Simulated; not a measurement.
Se+, 33 electrons, occupied as [Ar] 3d10 4s2 4p3 (the NIST ground configuration). All-electron calculation, scalar-relativistic Kohn-Sham, revPBE, spin-polarised, spherical densities, point nucleus; open shells are filled with parallel spins first. Program: a radial shooting solver on a logarithmic mesh with Libxc functionals.

Unscreened Slater integrals over Kohn-Sham orbitals (eV). They are taken over the spin-up orbitals.

F0(4p,4p): 11.718
F2(4p,4p): 6.1555
F0(4p,4s): 12.707
G1(4p,4s): 8.4049
F0(4p,3d): 15.253
F2(4p,3d): 3.0457
G1(4p,3d): 1.0502
G3(4p,3d): 0.94334
F0(4p,3p): 15.333
F2(4p,3p): 2.8111
G0(4p,3p): 0.67876
G2(4p,3p): 0.78151
F0(4s,4s): 14.037
F0(4s,3d): 17.888
G2(4s,3d): 1.5740
F0(4s,3p): 18.012
G1(4s,3p): 1.1481
F0(3d,3d): 39.677
F2(3d,3d): 18.808
F4(3d,3d): 11.794
F0(3d,3p): 40.474
F2(3d,3p): 19.353
G1(3d,3p): 23.516
G3(3d,3p): 14.509
F0(3p,3p): 41.677
F2(3p,3p): 20.878

Derived for the open shells (J is the average intra-shell exchange parameter used in DFT+U). 4p: J = F2/5 = 1.231 eV.

The calculation behind this took 0.17 s of wall time on one thread (processor not recorded).
